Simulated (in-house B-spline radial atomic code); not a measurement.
## Excitations of Ts VI (Ts5+) by several methods

Full response, energies in eV; labels give the largest channel, * marks a mixed state, a dash one above the method's threshold, and an imaginary frequency an unstable closed-shell reference. Computed with an all-electron radial atomic-structure program (B-spline basis): linear response of the closed shell [Rn] 5f14 6d10 7s2 with each method's own kernel (bare exchange for TDHF, static screening on G0W0 levels for BSE, the adiabatic kernel for functionals); scalar-relativistic (spin-free one-electron X2C), finite nucleus, no spin-orbit coupling, no double excitations, S, P, D and F terms only; shells from n = 5 respond. Only terms of natural parity with L up to 3 were computed.

The configuration is carried over from the isoelectronic series.

Spin-orbit coupling is strong here, so these LS terms don't match observed levels.

```
           method  7s → 7p 3P  7s → 7p 1P  6d → 7p 3P  α (bohr³)
             TDHF      20.678      23.963       31.77      6.037
   BSE on G0W0@HF      22.015      24.891       32.12        5.7
         LDA VWN5      22.030      24.258       31.01      5.794
              PBE      21.858      24.234       30.98      5.824
             PBE0      21.737      24.282       31.37      5.858
  B3LYP (VWN-RPA)      21.622      24.112       30.94      5.851
        CAM-B3LYP           ?           ?           ?          ?
          LC-wPBE      21.440      23.930       30.83      5.894
            wB97X      22.098      24.073       31.41      5.899
            HSE06      21.718      24.235       31.32      5.862
        BHandHLYP      21.365      24.084       31.27      5.901
             BLYP      21.641      24.049       30.57      5.829
           PBEsol           ?           ?           ?          ?
             BP86      21.950      24.309       31.11      5.826
LDA exchange-only      21.403      24.002       30.36      5.855
            B97-1      22.192      24.301       31.41      5.847
             RPBE      21.838      24.240       30.99      5.834
             OLYP      21.784      24.362       31.18      5.783
```

(1) What does PBEsol give?

(2) What does CAM-B3LYP give?

## Answers

(1) 7s → 7p 3P: 21.910; 7s → 7p 1P: 24.311; 6d → 7p 3P: 31.07; α: 5.816 (eV, bohr³).

(2) 7s → 7p 3P: 21.452; 7s → 7p 1P: 23.943; 6d → 7p 3P: 30.76; α: 5.872 (eV, bohr³).

Time and hardware: 13 timed runs behind this needed 4.5 to 8.9 s of wall time each (median 6.8 s), on one thread of Arm Neoverse N1. The hosts were shared with other jobs, which can slow a run.
